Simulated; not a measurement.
Reactions of C2H7FO2Si (`CO[Si](C)(O)F`).

Gas-phase electronic energies from the program, PBE0-D4/def2-TZVP geometries. CCSD(T)/CBS adds triple-zeta CCSD(T) − MP2 to the extrapolated MP2 energy (def2 sets, frozen cores). This one scheme is used for every species. Functionals use def2-TZVPP. Open shells (•) are unrestricted, without spin–orbit coupling. Elements past krypton have def2 core potentials. For Ge, In outer-core shells are correlated without core-valence functions, which leaves a few kJ/mol of doubt a bond. Scalar relativity is left out up to krypton. Each species was taken in one conformer, which may not be the lowest.

```csv
reaction,ωB97M-V (kJ/mol),B2PLYP (kJ/mol)
`CO[Si](C)(O)F` + H₂ → `CO[SiH](C)O` + H–F,151,149
`CO[Si](C)(O)F` + H₂ → `C[SiH](O)F` + CH₃OH,106,101
`CO[Si](C)(O)F` → `[CH2]` (triplet) + `C[Si](O)(O)F`,383,372
`CO[Si](C)(O)F` + NH₃ → `CO[Si](C)(N)O` + H–F,99,104
`CO[Si](C)(O)F` + `C[NH][In]([Cl])[Cl]` → `C[N](C)[In]([Cl])[Cl]` + `CO[SiH](O)F`,84,78
`CO[Si](C)(O)F` + GeH₄ → `CO[Si](C)(F)[GeH3]` + H₂O,117,120
`CO[Si](C)(O)F` + H–F → `C[Si](O)(F)F` + CH₃OH,-45,-48
`CO[Si](C)(O)F` → `[CH3]`• + `CO[Si](O)F`•,443,414
`CO[Si](C)(O)F` → `CO[Si]C` + `OF`,874,879
`CO[Si](C)(O)F` + `O[SiH2]N[SiH](O)F` → `CN([SiH2]O)[SiH](O)F` + `C[Si](O)(O)F`,-12,-7
```

Task: Give the CCSD(T)/CBS values in the same order. (Best estimate.)

Result: the program gave: 147, 105, 378, 96, 78, 110, -41, 435, 893, -13 kJ/mol.

Largest T1 diagnostic: 0.014, for `CO[Si]C`.

Wall-clock times of runs on species here (2 to 15 atoms): PBE0-D4/def2-TZVPP single point (23 runs), 0.05 to 14 s each on 2 to 4 threads, plus one NVIDIA H100 GPU for 7 of the runs; PBE0-D4/def2-TZVP vibrational analysis (18 runs), 0.15 s to 4.8 min each on 2 to 4 threads, plus one NVIDIA H100 GPU for 3 of the runs. They ran on various AMD EPYC and Arm Neoverse processors (where recorded). Some hosts and some GPUs were shared with other jobs. The program was a development build.
